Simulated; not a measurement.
Ru(1,2-C5H3Me2)2 (C₁₄H₁₈Ru). Total charge 0; singlet. Geometry r2SCAN-D4/def2-SVP, basis def2-TZVP.

| run | HOMO (eV) | LUMO (eV) |
| --- | --- | --- |
| A | -8.09 | 2.45 |
| B | -4.45 | -0.46 |
| C | -4.64 | -0.23 |
| D | -5.72 | 0.66 |

In the def2 sets Ru takes a core potential; there is no spin–orbit coupling. Single mean-field runs in def2-TZVP are fitted with def2-universal-jkfit.

Problem. The runs used PBE, PBE0, r2SCAN, ωB97X-V. Estimate which is which.

Solution. A ωB97X-V (range-separated); B PBE (0 % exact exchange); C r2SCAN (0 % exact exchange); D PBE0 (25 % exact exchange). Exact exchange lowers occupied and raises empty levels; among semilocal functionals meta-GGAs tend to open the gap a little, and such runs are hard to tell apart. The gap grows from 3.99 eV (PBE) to 10.54 eV (ωB97X-V).

Time and hardware: 4 timed runs behind this (inputs of 33 atoms) took 3.8 to 6.5 s of wall time each, on one NVIDIA H100 GPU, with 2 threads of AMD EPYC 7R13. The hosts and some GPUs were shared, so the times are rough. The program was a development build.
